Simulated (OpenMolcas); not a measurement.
An OpenMolcas run meant for Ac⁺ (ANO-RCC-VDZP, DKH3; inactive shells 1s 2s 2p 3s 3p 3d 4s 4p 4d 4f 5s 5p 5d 6s 6p; intended active space 2 electrons in 6 orbitals (6d 7s)). One step of its input:

```
&CASPT2
Multistate=15 1 2 3 4 5 6 7 8 9 10 11 12 13 14 15
Frozen=20 19
IPEA=0.25
Shift=1.5
MaxIter=60
WThr=0.0 0.3 0.05
PrWF=0.5
NoMix
```

The run finished. Its levels beside those of a sound run (SS-CASPT2, IPEA 0.25 Eh, imaginary shift 0.1 Eh (closed shells correlated: 6s 6p)), in cm-1 above each run's lowest level:

```tsv
Level	This run	Usual run
7s2 1S0	0.0	0.0
6d 7s 3D1	4369	4785
6d 7s 3D2	5123	5482
6d 7s 3D3	7295	7711
6d 7s 1D2	8945	8940
6d2 3F2	12962	13219
6d2 3F3	14659	15013
6d2 3F4	16719	17008
6d2 3P0	18518	18249
6d2 3P1	19626	19689
6d2 1G4	21853	21292
6d2 1S0	32895	27753
```

Which setting is unsound, and how much does it matter here?

The level shift is far above the usual 0.1 to 0.3 hartree and damps the second-order energy. Against the sound run the excited levels shown move by 740 cm-1 on average and by 5100 cm-1 at most.

CASPT2 does not keep the components of a term degenerate, so their means are used; among the terms shown or strongly mixed into the levels shown the widest spread is 600 cm-1 (6d2 1G, the sound run). Over all roots computed the reference weight is 0.86 to 0.94 in the sound run; the roots of lowest weight are the least certain, and an intruder state may touch them. Configurations are named by rounded mean occupations; where the s occupation lies near a half they are strongly mixed, a name can repeat and a true partner stay unpaired. A single d shell beside an s shell can misplace configurations of different d count against each other. Only configurations of the active space appear.

Of two timed runs behind this, the shorter took 8.7 s of wall time and the longer 8.9 s, on one thread (processor not recorded). Launch command: `OMP_NUM_THREADS=1 MOLCAS_MEM=2252 MOLCAS_PROJECT=a pymolcas a.inp > a.log`.
